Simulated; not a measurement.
A set of 12 reactions (silylene extrusion), with CCSD(T)/CBS values in kJ/mol:

| reaction | ΔE |
| --- | --- |
| `O[SiH](F)[SiH3]` → `O[SiH3]` + `F[SiH]` | 220.6 |
| `[SiH3]C1=CC1Cl` → `ClC1C=C1` + `[SiH2]` | 260.3 |
| `CS[SiH](O)O` → `O[Si]O` + CH₃SH | 199.8 |
| `CC[SiH](O)F` → `OF` + `CC[SiH]` | 914.1 |
| `[SiH3][OH+][GaH3-]` → `[OH2+][GaH3-]` + `[SiH2]` | 317.2 |
| `C[SiH2]C1=C[SiH2]1` → `CC1=C[SiH2]1` + `[SiH2]` | 282.2 |
| `CO[SiH2]N` → `CON` + `[SiH2]` | 615.4 |
| `CN([SiH2]F)[SiH2]Cl` → `CN[SiH2]F` + `[SiH]Cl` | 263.3 |
| `C[SiH2]C1[SiH2][SiH2]1` → `C1[SiH2][SiH2]1` + `C[SiH]` | 220.7 |
| `CC[SiH](O)F` → `CC` + `O[Si]F` | 136.9 |
| `OC[SiH2]O[SiH3]` → `OCO[SiH3]` + `[SiH2]` | 386.6 |
| `FCOC[SiH3]` → `COCF` + `[SiH2]` | 214.1 |

Program: an electronic-structure code. Geometries: PBE0-D4/def2-TZVP. ΔE: electronic, gas phase. CBS: MP2 limit from def2 TZ/QZ plus the TZ coupled-cluster correction, frozen cores. Small cases extrapolate CCSD(T) itself. DFT in def2-TZVPP. B3LYP here is the variant with VWN-RPA as its local correlation; programs differ in this. For Ga outer-core shells are correlated without core-valence functions, which leaves a few kJ/mol of doubt a bond. Scalar relativity is left out up to krypton. One conformer a species, not always the lowest. Close contacts that the SMILES don't draw, and that count in the energies: H···Si 1.62 Å in `C[SiH2]C1[SiH2][SiH2]1`.

Task: Give the mean, mean absolute and largest difference (level minus CCSD(T)/CBS, kJ/mol) for: PBE0-D4, B3LYP-D4, ωB97X-V, ωB97M-V, B2PLYP, PBE, r2SCAN, PBE0, B3LYP, HF/def2-QZVPP, MP2/def2-QZVPP, HF/CBS(def2), MP2/CBS(def2), CCSD/CBS(def2). (Best estimate.)

Result: Computed: 
```tsv
level	mean	mean absolute	largest
PBE0-D4	3.3	8.7	19.0
B3LYP-D4	-9.8	9.8	-27.6
ωB97X-V	3.3	7.1	11.7
ωB97M-V	-8.5	8.8	-17.1
B2PLYP	-9.7	9.7	-15.0
PBE	-20.9	21.3	-62.9
r2SCAN	10.7	11.1	21.6
PBE0	-5.5	8.6	-24.0
B3LYP	-25.7	25.7	-36.7
HF/def2-QZVPP	-13.4	18.2	-42.1
MP2/def2-QZVPP	19.5	19.5	42.5
HF/CBS(def2)	-13.3	18.1	-42.1
MP2/CBS(def2)	22.4	22.4	47.3
CCSD/CBS(def2)	-2.6	3.8	-7.5
```

The largest T1 diagnostic in the set is 0.015, for `F[SiH]` (customary mark 0.02).

CCSD(T)/CBS is a level of theory with its own doubt, and the functionals carry their triple-zeta basis error, so these figures describe this set and don't rank the functionals.

Wall-clock times of runs on species here (3 to 15 atoms): PBE0-D4/def2-TZVPP single point (30 runs), 0.25 to 7 s each on 2 to 4 threads, plus one NVIDIA H100 GPU for 2 of the runs; wB97X-V/def2-TZVPP single point (30 runs), 0.7 to 13 s each on 2 to 4 threads, plus one NVIDIA H100 GPU for 2 of the runs; CCSD(T)/def2-QZVPP single point (11 runs), 2.1 s to 4.8 min each on 2 to 4 threads, plus one NVIDIA H100 GPU for 3 of the runs; PBE0-D4/def2-TZVP vibrational analysis (22 runs), 0.9 s to 5 min each on 2 to 4 threads. They ran on various AMD EPYC, Arm Neoverse and Intel Xeon processors (where recorded). Some hosts and some GPUs were shared, and the program was a development build.
